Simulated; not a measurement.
Results of a calculation; reference values are marked as such.
B, configuration [He] 2s2 3p1 (not the ground configuration). Code: a radial shooting solver on a logarithmic mesh with Libxc functionals. Model: scalar-relativistic Kohn-Sham, B86b exchange with PBE correlation, spin-polarised, spherical densities, finite nucleus; open shells are filled with parallel spins first; Fermi nuclear charge, rms radius 2.406 fm.

Local quantities along the radius. ELF = 1/(1 + alpha^2) is the electron localisation function; alpha = (tau - tau_W)/tau_unif compares the Pauli kinetic energy density with that of the uniform gas (summed over spins). tau is taken from the large components.

```
   r/bohr * ELF (the largest magnitude, 1, reaches the edge; | marks zero)
  0.01003 |                                                      *
  0.01131 |                                                      *
  0.01285 |                                                      *
  0.01449 |                                                      *
  0.01647 |                                                      *
  0.01857 |                                                      *
  0.02111 |                                                      *
   0.0238 |                                                      *
  0.02705 |                                                      *
   0.0305 |                                                      *
  0.03466 |                                                      *
  0.03908 |                                                      *
  0.04442 |                                                      *
  0.05008 |                                                      *
  0.05692 |                                                      *
  0.06418 |                                                      *
  0.07295 |                                                      *
  0.08225 |                                                      *
  0.09348 |                                                      *
   0.1054 |                                                      *
   0.1198 |                                                      *
   0.1351 |                                                      *
   0.1523 |                                                      *
   0.1731 |                                                      *
   0.1951 |                                                      *
   0.2218 |                                                      *
   0.2501 |                                                      *
   0.2842 |                                                      *
   0.3204 |                                                      *
   0.3642 |                                                      *
   0.4106 |                                                    *
   0.4667 |                                            *
   0.5262 |                        *
   0.5981 |      *
   0.6743 | *
   0.7664 | *
   0.8641 |  *
   0.9821 |           *
    1.107 |                                  *
    1.259 |                                                  *
    1.419 |                                                     *
    1.613 |                                                      *
    1.818 |                                                      *
     2.05 |                                                      *
     2.33 |                                                     *
    2.627 |                                            *
    2.986 |           *
    3.367 |*
    3.827 *
    4.314 |*
    4.904 |     *
    5.529 |              *
    6.284 |                      *
    7.085 |                         *
    8.052 |                         *
    9.079 |                      *
    10.32 |                *
    11.63 |          *
    13.22 |    *
    14.91 | *
    16.94 |*
    19.11 *
    21.71 *
```

On this mesh the ELF has minima near r = 0.77, 3.8 bohr, which separate the shells, and maxima near 1.8 (1.00), 7.1 (0.47).

Cost: the calculation behind this took 0.15 s on one thread (processor not recorded).
